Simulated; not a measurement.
`O/[C]([GaH2])=C/[SiH3]` + H₂ → `C=[C](O)[GaH2]` + SiH₄ at 298.15 K and 1 bar (hydrogenolysis of a C–Si bond).

Calculated with an electronic-structure code (gas phase, PBE0-D4/def2-TZVP geometries, no zero-point term in ΔE). CCSD(T)/CBS adds triple-zeta CCSD(T) − MP2 to the extrapolated MP2 energy (def2 sets, frozen cores). This one scheme is used for every species. For Ga outer-core shells are correlated without core-valence functions, which leaves a few kJ/mol of doubt a bond. Scalar relativity is left out up to krypton. One conformer a species, not always the lowest.

```
                 species  CCSD(T)/CBS energy (Eh)  H − E (kJ/mol)  S (J/(mol·K))
`O/[C]([GaH2])=C/[SiH3]`              -2368.45673           221.5          378.1
                      H₂                 -1.17544            35.1          130.4
        `C=[C](O)[GaH2]`              -2078.17681           175.3          322.1
                    SiH₄               -291.46306            92.1          204.8
```

H − E and S are ideal-gas, rigid-rotor, harmonic terms from PBE0-D4/def2-TZVP, for one conformer and one mirror image of each species. For small species the MP2-based limit differs from directly extrapolated CCSD(T) by up to some mEh (0.8 for H₂); such offsets cancel only in part. 1 Eh = 2625.50 kJ/mol, R = 8.31446 J/(mol·K).

**Question.** By hand: ΔE, ΔH, ΔS and ΔG.

**Answer.** ΔE = (-2078.17681) + (-291.46306) − (-2368.45673) − (-1.17544) = -0.00770 Eh = -20.2 kJ/mol. Δ(H − E) = 175.3 + 92.1 − 221.5 − 35.1 = 10.8, so ΔH = -9.4 kJ/mol. ΔS = 322.1 + 204.8 − 378.1 − 130.4 = 18.4 J/(mol·K). ΔG = -9.4 − 298.15 × (18.4)/1000 = -14.9 kJ/mol.

**Question.** By hand: the equilibrium constant, and the temperature at which ΔG would vanish if ΔH and ΔS stayed fixed.

**Answer.** log₁₀ K = −ΔG/(RT ln 10) = 2.6. ΔH and −TΔS have one sign here, so there is no such temperature.

TΔS isn't small against ΔH here. A doubt of 5 kJ/mol in ΔE shifts log₁₀ K by 0.9 here. Other conformers and mirror images would add mixing entropy, several J/(mol·K) or more a flexible species. These are equilibria of isolated gas molecules and say nothing of rates. Largest T1 diagnostic: 0.014 (customary marks: 0.02 for closed shells, 0.045 for open ones).

Wall times of runs on species here (2 to 12 atoms): PBE0-D4/def2-TZVP relaxation (4 runs), 0.15 to 52 s each; PBE0-D4/def2-TZVP vibrational analysis (4 runs), 0.15 s to 3 min each. They ran on 2 to 4 threads of AMD EPYC 7B13 or Intel Xeon Platinum 8581C (where recorded). Some hosts were shared, and the program was a development build.
